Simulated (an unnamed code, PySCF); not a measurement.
Gas-phase reaction (SMILES): COB(F)OC [fluoro(dimethoxy)borane] + F (HF) -> COB(F)F [difluoro(methoxy)borane] + CO (CH4O) [methanol]; hydrogen fluoride cleaves one B-O bond, a model of a ligand-exchange step.

Each molecule is optimised on its own at B3LYP-D3(BJ)/def2-TZVP (unnamed code), one conformer each, not searched for the lowest. Cores are frozen in the correlated levels unless marked. No spin-orbit coupling. Non-relativistic. CBS marks a two-point X^-3 extrapolation of the correlation energy; Hartree-Fock from the larger set. Thermal terms are rigid-rotor harmonic-oscillator values from B3LYP-D3(BJ) frequencies (unnamed code or PySCF) at 298.15 K and 1 atm. 1 Eh = 627.5095 kcal/mol.

```
species    E, CCSD(T)/CBS(cc-pVTZ,cc-pVQZ) (unnamed code) (Eh)  E, PBE-D3(BJ)/def2-TZVPD (unnamed code + dftd3) (Eh)  H - E (Eh)
---------  ---------------------------------------------  ----------------------------------------------  ----------
COB(F)OC                                      -354.77759                                      -354.85725     0.10112
F (HF)                                        -100.39146                                      -100.39533     0.01259
COB(F)F                                       -339.56532                                      -339.62485     0.05906
CO (CH4O)                                     -115.60979                                      -115.63404     0.05533
```

**Question.** Work out ΔE and ΔH at 298.15 K at the first level, then ΔH at the second.

**Answer.** 
1. ΔE = [(-339.56532) + (-115.60979)] - [(-354.77759) + (-100.39146)] = -0.00606 Eh = -3.8 kcal/mol at CCSD(T)/CBS(cc-pVTZ,cc-pVQZ).
2. The terms H - E add up to 0.00068 Eh, so ΔH = (-0.00606 + (0.00068))×627.5095 = -3.4 kcal/mol.
3. At PBE-D3(BJ)/def2-TZVPD the same steps give ΔE = -4.0 and ΔH = -3.5 kcal/mol, a shift of -0.1 from the first level.
4. These values are not checked against measurement here, since the tables used lack a sound gas-phase enthalpy of formation for at least one species.
